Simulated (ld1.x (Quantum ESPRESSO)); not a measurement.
Building the ultrasoft potential for uranium (PBEsol, scalar-relativistic).

- Element: U (Z = 92)
- Generator: ld1.x (Quantum ESPRESSO) 7.5
- Type: ultrasoft
- Functional: PBEsol
- Relativity: scalar-relativistic
- Frozen core: [Xe] 4f14 5d10
- Valence charge: 14
- Reference configuration: 5f4 6s2 6p6 6d0 7s2 7p0
- Partial waves: 6s (bound): rcut 1.90, rcutus 2.40 bohr; 7s (bound): rcut 1.90, rcutus 2.40 bohr; 6p (bound): rcut 2.40, rcutus 2.70 bohr; 7p (bound, empty): rcut 2.40, rcutus 2.70 bohr; 6d (bound, empty): rcut 3.00, rcutus 4.00 bohr; 6d channel at 4.85 Ry: rcut 3.00, rcutus 4.00 bohr; 5f (bound): rcut 1.75, rcutus 2.25 bohr; 5f channel at 1.65 Ry: rcut 1.75, rcutus 2.25 bohr
- Local potential: all-electron potential smoothed inside 1.70 bohr (lloc = -1)
- Core correction: none
- Augmentation charge: PSQ, radius 1.30 bohr

All-electron outer shells of the reference configuration (PBEsol, scalar-relativistic, ld1.x):

```tsv
shell	level (eV)	outermost node (bohr)	outermost maximum (bohr)
5p	-203.32	0.41	0.71
5d	-95.31	0.43	0.80
6s	-45.41	0.78	1.35
6p	-21.34	0.89	1.63
7s	-3.85	1.77	3.59
6d	-1.62	1.08	2.53
7p	-1.01	2.27	5.16
5f	-0.83	0.44	1.08
```

Question: Does the generator finish with these settings?

Answer: Yes, a potential is produced and its reference levels are reproduced.

Question: Does the potential have ghost states?

Answer: Ghost state, extra bound levels that the all-electron valence spectrum of the same l lacks: s at -256.3 eV (p not tested). A true bound ghost makes a file unfit for plane-wave use.

Question: Is the overlap operator S = 1 + Σ q|β⟩⟨β| positive definite (Bessel basis up to 400 Ry)?

Answer: No: its lowest eigenvalue is -0.053, in the p channel, so the generalised eigenproblem breaks down once the basis is large enough.

Question: Tests: 5f3 6s2 6p6 6d1 7s2 7p0; 5f3 6s2 6p6 6d1 7s1 7p0; 5f3 6s2 6p6 6d1 7s0 7p0; 5f3 6s2 6p6 6d1.5 7s1.5 7p0; 5f3 6s1 6p6 6d1 7s2 7p0; 5f3 6s2 6p6 6d1 7s1 7p1; 5f4 6s2 6p6 6d1 7s0 7p0. Which has the largest error in its energy relative to the reference configuration, and how large is it?

Answer: 5f3 6s2 6p6 6d1.5 7s1.5 7p0, with +293 meV (all-electron minus pseudo) on +1.08 eV.

Its overlap operator is not positive definite in a basis up to 400 Ry (lowest eigenvalue p -0.05), so the file is unfit for use: the generalised eigenproblem breaks down once the basis is large enough, and its test numbers describe a broken file.

Run time: the run behind this took 3.3 s (wall time) on one thread (processor not recorded).
